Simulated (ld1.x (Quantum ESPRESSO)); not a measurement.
## What one change does to a pseudopotential (polonium, TM)

- Element: Po
- Generator: ld1.x (Quantum ESPRESSO) 7.5
- Type: norm-conserving Troullier–Martins (Kleinman–Bylander form)
- Functional: PBE
- Relativity: non-relativistic
- Frozen core: [Xe] 4f14 5d10
- Valence charge: 6
- Reference configuration: 6s2 6p4
- Partial waves: 6p (bound): rc 2.00 bohr; 6s (bound): rc 1.90 bohr
- Local potential: the s channel
- Core correction: none

All-electron outer shells of the reference configuration (PBE, non-relativistic, ld1.x):

| shell | level (eV) | outermost node (bohr) | outermost maximum (bohr) |
| --- | --- | --- | --- |
| 5p | -99.47 | 0.49 | 0.88 |
| 5d | -37.65 | 0.50 | 0.99 |
| 6s | -13.19 | 1.07 | 2.03 |
| 6p | -5.77 | 1.15 | 2.38 |

Change: core correction a·sin(br)/r model core inside 2.00 bohr.

Cutoffs: the cutoffs (Ry, on a coarse ladder) from which the occupation-weighted sum of valence levels, in a spherical-Bessel basis at the reference potential, stays within 10 and 1 mRy of its value at 400 Ry; they do not see the model core or the augmentation charge, which bear on the density cutoff. Errors are all-electron minus pseudo energies relative to the spin-unpolarised reference configuration.

Question: How do hardness, ghosts and transferability respond?

Answer: The potential gets neither clearly harder nor softer (25 Ry and 50 Ry → 25 Ry and 50 Ry); of the 7 tests that both files solve, the error grows in 3 and shrinks in 0 by more than 15 % and 0.3 meV (median size 16.1 → 20.4 meV); neither file shows a bound ghost. A model core, the more so a compact one, raises the density cutoff, which this test does not measure.

| quantity | base | changed |
| --- | --- | --- |
| cutoff, loose | 25 Ry | 25 Ry |
| cutoff, tight | 50 Ry | 50 Ry |
| bound ghosts | none | none |
| error for 6s2 6p3, meV [ΔE 9.30 eV] | -2.7 | -2.5 |
| error for 6s2 6p2, meV [ΔE 26.21 eV] | -16 | -22 |
| error for 6s2 6p1, meV [ΔE 51.41 eV] | -41 | -92 |
| error for 6s1 6p5, meV [ΔE 7.49 eV] | +5.1 | -5.3 |
| error for 6s2 6p0, meV [ΔE 85.41 eV] | -33 | -260 |
| error for 6s0 6p6, meV [ΔE 15.12 eV] | +23 | -20 |
| error for 6s2 6p4.3, meV [ΔE -1.43 eV] | -0.1 | 0.0 |
| s: phases at 2.20 bohr within 0.05 rad from the reference energy up to (Ry; the scan ends near 5) | 3.2 | 3.2 |
| p: phases at 2.20 bohr within 0.05 rad from the reference energy up to (Ry; the scan ends near 5) | to the end of the scan | to the end of the scan |

Timing: of two timed runs behind this, the shorter needed 0.93 s of wall time and the longer 0.95 s, on one thread (processor not recorded).
